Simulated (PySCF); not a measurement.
UHF on Ra⁻ (radium, charge -1), [Rn] 6d1 7s2, 2D determinant. Computed with PySCF 2.14 in aug-cc-pVDZ-X2C (9s8p6d1f, 70 functions), with scalar relativity by spin-free X2C-1e.

```
cycle= 1 E= -24971.7643031108  delta_E= -6.63e-05  |g|= 0.00163  |ddm|= 0.0187
cycle= 2 E= -24971.7643217522  delta_E= -1.86e-05  |g|= 0.000991  |ddm|= 0.00841
cycle= 3 E= -24971.7643328808  delta_E= -1.11e-05  |g|= 0.00047  |ddm|= 0.0109
cycle= 4 E= -24971.7643361824  delta_E= -3.3e-06  |g|= 0.000303  |ddm|= 0.00816
cycle= 5 E= -24971.7643384885  delta_E= -2.31e-06  |g|= 0.000115  |ddm|= 0.0102
cycle= 6 E= -24971.7643387788  delta_E= -2.9e-07  |g|= 1.71e-05  |ddm|= 0.00437
cycle= 7 E= -24971.7643387828  delta_E= -3.95e-09  |g|= 5.14e-06  |ddm|= 0.000401
cycle= 8 E= -24971.7643387833  delta_E= -4.69e-10  |g|= 2.56e-06  |ddm|= 0.000168
converged SCF energy = -24971.7643387833  <S^2> = 0.75206739  2S+1 = 2.0020663
```

Highest occupied orbital energy: 0.776 eV; ⟨L²⟩ = 6.01; populations by l: s 14.00, p 30.00, d 31.00, f 14.00.

(1) Can this result be used?

Results:

(1) With care. Self-consistency was reached. Spin-orbit coupling, absent here, splits the open shell strongly. The configuration of this anion was assumed by filling the next shell in order. It is not the known or likely ground configuration (Ca⁻, Sr⁻ and Ba⁻, for instance, bind a p electron), so these values are not the electron affinity of the element. At UHF the highest occupied level has a positive energy, so only the finite basis holds that electron.
